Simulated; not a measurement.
`CCC(C)(CC(C)(C)C(=O)OC)C(=O)OC` with charge -1. Charge -1, multiplicity 2. Geometry PBE-D4/def2-SVP, that of the neutral singlet; atoms count from 1.

```xyz
38

C     2.291   -1.836    1.287
C     0.941   -2.344    0.783
C    -0.140   -1.279    0.380
C    -1.343   -2.056   -0.178
C     0.502   -0.287   -0.624
C    -0.372    0.778   -1.364
C    -1.188    0.190   -2.528
C    -1.289    1.562   -0.402
C     0.641    1.761   -1.985
O     0.866    1.894   -3.173
O     1.290    2.480   -1.031
C     2.269    3.402   -1.517
C    -0.483   -0.529    1.673
O     0.216    0.325    2.192
O    -1.641   -0.962    2.235
C    -1.984   -0.342    3.479
H     2.178   -1.155    2.153
H     2.850   -1.287    0.503
H     2.924   -2.691    1.602
H     0.480   -3.003    1.551
H     1.093   -2.987   -0.112
H    -1.642   -2.863    0.518
H    -2.230   -1.415   -0.330
H    -1.077   -2.519   -1.149
H     1.029   -0.884   -1.399
H     1.277    0.265   -0.059
H    -0.548   -0.411   -3.202
H    -1.626    1.004   -3.138
H    -2.013   -0.447   -2.163
H    -1.829    2.361   -0.949
H    -2.055    0.893    0.040
H    -0.713    2.023    0.419
H     3.078    2.872   -2.060
H     2.676    3.915   -0.626
H     1.813    4.136   -2.212
H    -2.922   -0.821    3.813
H    -2.133    0.749    3.347
H    -1.183   -0.491    4.231
```

Single mean-field runs in def2-TZVP are fitted with def2-universal-jkfit. The highest occupied level of the charge -1 doublet lies above zero (up to 2.93 eV). By energy differences it is unbound by 1.47 eV (vertical, against the charge 0 singlet, at PBE0-D4/def2-TZVP) and held by the finite basis.

Problem. Estimate the Mulliken populations of the heavy atoms from the PBE0/def2-TZVP orbitals of the program.

Solution. 
```json
{"atom": "C1", "charge (e)": "-0.41", "spin (α − β)": "0.01"}
{"atom": "C2", "charge (e)": "-0.11", "spin (α − β)": "-0.07"}
{"atom": "C3", "charge (e)": "0.32", "spin (α − β)": "0.02"}
{"atom": "C4", "charge (e)": "-0.37", "spin (α − β)": "-0.02"}
{"atom": "C5", "charge (e)": "-0.46", "spin (α − β)": "0.06"}
{"atom": "C6", "charge (e)": "0.23", "spin (α − β)": "0.02"}
{"atom": "C7", "charge (e)": "-0.36", "spin (α − β)": "-0.01"}
{"atom": "C8", "charge (e)": "-0.34", "spin (α − β)": "-0.07"}
{"atom": "C9", "charge (e)": "0.17", "spin (α − β)": "0.25"}
{"atom": "O10", "charge (e)": "-0.44", "spin (α − β)": "0.11"}
{"atom": "O11", "charge (e)": "-0.24", "spin (α − β)": "0.01"}
{"atom": "C12", "charge (e)": "-0.24", "spin (α − β)": "0.00"}
{"atom": "C13", "charge (e)": "0.08", "spin (α − β)": "0.31"}
{"atom": "O14", "charge (e)": "-0.46", "spin (α − β)": "0.11"}
{"atom": "O15", "charge (e)": "-0.25", "spin (α − β)": "0.01"}
{"atom": "C16", "charge (e)": "-0.22", "spin (α − β)": "-0.01"}
```
Mulliken values depend strongly on the basis.

Problem. Where does the spin sit?

Solution. Summed by element: C 0.50, O 0.24, H 0.27, of 1 unpaired in all. Largest on single atoms: C13 0.31, C9 0.25, O14 0.11.

Problem. And the Mayer bond orders between heavy atoms (over 0.3)?

Solution. C1–C2 1.01 (1.53 Å); C2–C3 0.87 (1.57 Å); C3–C4 0.94 (1.54 Å); C3–C5 0.86 (1.55 Å); C3–C13 1.07 (1.53 Å); C5–C6 1.03 (1.56 Å); C6–C7 0.93 (1.54 Å); C6–C8 0.91 (1.54 Å); C6–C9 0.98 (1.54 Å); C9–O10 1.85 (1.22 Å); C9–O11 1.08 (1.36 Å); O11–C12 0.98 (1.43 Å); C13–O14 1.79 (1.22 Å); C13–O15 1.07 (1.36 Å); O15–C16 0.97 (1.43 Å).
